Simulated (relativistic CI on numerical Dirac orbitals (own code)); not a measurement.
Calculated levels, Pa³³⁺

Computed by Dirac-Coulomb-Breit CI, orbitals from a KLI potential per configuration, a model potential for QED, unscaled Slater integrals (own radial code, finite nucleus).

Configurations in the expansion (outside the closed core [Ar] 3d10): 4s²4p⁶4d¹⁰4f¹², 4s²4p⁶4d¹⁰4f¹¹5s, 4s²4p⁶4d⁹4f¹³, 4s²4p⁶4d¹⁰4f¹⁰5s², 4s²4p⁶4d¹⁰4f¹¹5p, 4s²4p⁶4d⁸4f¹⁴, 4s²4p⁶4d¹⁰4f¹⁰5s5p, 4s²4p⁵4d¹⁰4f¹³, 4s²4p⁶4d⁹4f¹²5s, 4s²4p⁶4d¹⁰4f¹¹5f, 4s4p⁶4d¹⁰4f¹³, 4s²4p⁴4d¹⁰4f¹⁴, 4s²4p⁶4d¹⁰4f¹¹6s, 4s²4p⁶4d¹⁰4f¹¹6p, 4s²4p⁵4d⁹4f¹⁴, 4p⁶4d¹⁰4f¹⁴. Levels of other configurations are missing.

| No. | Configuration | Term | J | E (eV) | % | Next component (%) | Landé g | Lifetime (s) |
| --- | --- | --- | --- | --- | --- | --- | --- | --- |
| 41 | 4s²4p⁶4d¹⁰4f¹¹5s | ³P° | 0 | 194.334 | 81 | 19 ⁵D° |  | 7.23e-08 |
| 42 | 4s²4p⁶4d¹⁰4f¹¹5s | ¹D° | 2 | 194.402 | 29 | 24 ³D° | 0.996 | 1.29e-07 |
| 43 | 4s²4p⁶4d¹⁰4f¹¹5s | ³P° | 1 | 194.922 | 52 | 25 ¹P° | 1.332 | 8.80e-08 |
| 44 | 4s²4p⁶4d¹⁰4f¹¹5s | ³K° | 6 | 195.022 | 42 | 39 ³I° | 0.957 | 2.37e-07 |
| 45 | 4s²4p⁶4d¹⁰4f¹¹5s | ³I° | 7 | 195.047 | 58 | 25 ¹K° | 1.081 | 1.93e-07 |
| 46 | 4s²4p⁶4d¹⁰4f¹¹5s | ³I° | 5 | 196.062 | 33 | 30 ³H° | 0.941 | 2.84e-07 |
| 47 | 4s²4p⁶4d¹⁰4f¹¹5s | ³H° | 6 | 196.096 | 47 | 26 ¹I° | 1.072 | 2.48e-07 |
| 48 | 4s²4p⁶4d¹⁰4f¹¹5s | ⁵D° | 4 | 196.297 | 65 | 15 ³G° | 1.355 | 3.06e-06 |
| 49 | 4s²4p⁶4d¹⁰4f¹¹5s | ³L° | 9 | 196.383 | 100 |  | 1.106 |  |
| 50 | 4s²4p⁶4d¹⁰4f¹¹5s | ⁵G° | 2 | 196.407 | 31 | 26 ⁵D° | 0.887 | 6.09e-07 |
| 51 | 4s²4p⁶4d¹⁰4f¹¹5s | ³D° | 1 | 196.754 | 51 | 17 ⁵F° | 0.777 | 1.13e-07 |
| 52 | 4s²4p⁶4d¹⁰4f¹¹5s | ³D° | 2 | 196.883 | 28 | 17 ¹D° | 0.990 | 3.73e-07 |
| 53 | 4s²4p⁶4d¹⁰4f¹¹5s | ³I° | 6 | 197.138 | 31 | 25 ³H° | 1.104 | 3.89e-07 |
| 54 | 4s²4p⁶4d¹⁰4f¹¹5s | ³L° | 8 | 197.230 | 52 | 48 ¹L° | 1.003 |  |
| 55 | 4s²4p⁶4d¹⁰4f¹¹5s | ³G° | 3 | 197.363 | 25 | 17 ¹F° | 1.042 | 3.46e-07 |
| 56 | 4s²4p⁶4d¹⁰4f¹¹5s | ³I° | 5 | 197.474 | 27 | 25 ⁵I° | 0.978 | 2.02e-07 |
| 57 | 4s²4p⁶4d¹⁰4f¹¹5s | ³D° | 3 | 198.063 | 59 | 12 ³G° | 1.230 | 2.94e-07 |
| 58 | 4s²4p⁶4d¹⁰4f¹¹5s | ⁵I° | 4 | 198.518 | 39 | 25 ³G° | 0.885 | 3.02e-06 |
| 59 | 4s²4p⁶4d¹⁰4f¹¹5s | ³I° | 5 | 199.077 | 42 | 25 ³G° | 1.045 | 7.85e-07 |
| 60 | 4s²4p⁶4d¹⁰4f¹¹5s | ³H° | 4 | 201.115 | 69 | 15 ³G° | 0.864 | 3.29e-07 |
| 61 | 4s²4p⁶4d¹⁰4f¹¹5s | ³H° | 5 | 201.362 | 37 | 32 ¹H° | 1.063 | 1.68e-07 |
| 62 | 4s²4p⁶4d¹⁰4f¹¹5s | ³G° | 3 | 201.651 | 39 | 30 ⁵G° | 0.965 | 8.39e-07 |
| 63 | 4s²4p⁶4d¹⁰4f¹¹5s | ³G° | 4 | 202.344 | 45 | 27 ¹G° | 1.063 | 5.59e-07 |
| 64 | 4s²4p⁶4d¹⁰4f¹¹5s | ³D° | 2 | 202.603 | 29 | 27 ⁵F° | 0.998 | 1.57e-07 |
| 65 | 4s²4p⁶4d¹⁰4f¹¹5s | ³G° | 3 | 203.080 | 33 | 26 ³F° | 1.065 | 5.80e-07 |
| 66 | 4s²4p⁶4d¹⁰4f¹¹5s | ⁵F° | 1 | 203.413 | 26 | 22 ⁵D° | 0.939 | 1.80e-07 |
| 67 | 4s²4p⁶4d¹⁰4f¹¹5s | ³P° | 2 | 203.531 | 28 | 28 ³F° | 1.209 | 1.82e-07 |
| 68 | 4s²4p⁶4d¹⁰4f¹¹5s | ³I° | 7 | 203.787 | 42 | 29 ³K° | 1.064 | 4.08e-07 |
| 69 | 4s²4p⁶4d¹⁰4f¹¹5s | ³K° | 6 | 203.910 | 46 | 27 ³I° | 0.938 | 2.26e-07 |
| 70 | 4s²4p⁶4d¹⁰4f¹¹5s | ³L° | 7 | 206.370 | 79 | 14 ¹K° | 0.898 | 7.54e-07 |

Energies count from the lowest computed level; ° marks odd parity; lifetimes are radiative, by E1, M1, E2, M2 decay to levels of this space only; some are left blank where a channel outside the calculation adds to the decay or the decay crosses a small, uncertain gap.

The mean weight of the leading LS term, summed over parents, in these 30 levels is 45 %, and that of the leading jj configuration (from the same eigenvectors) 86 %, so jj coupling describes them better and the LS labels are nominal.

At this charge energies of transitions that change n are usually good to better than 1 %, and those within a shell (Δn = 0) to a few per cent. Terms inside the open d or f shell come out 10 to 20 % too wide with unscaled integrals.

LS names give the leading component of a level, which can be under half, so a name can repeat, a term be missing and a line seem to break the LS rules.

Run time: the run behind this needed 3.2 s of wall time on one thread (processor not recorded).
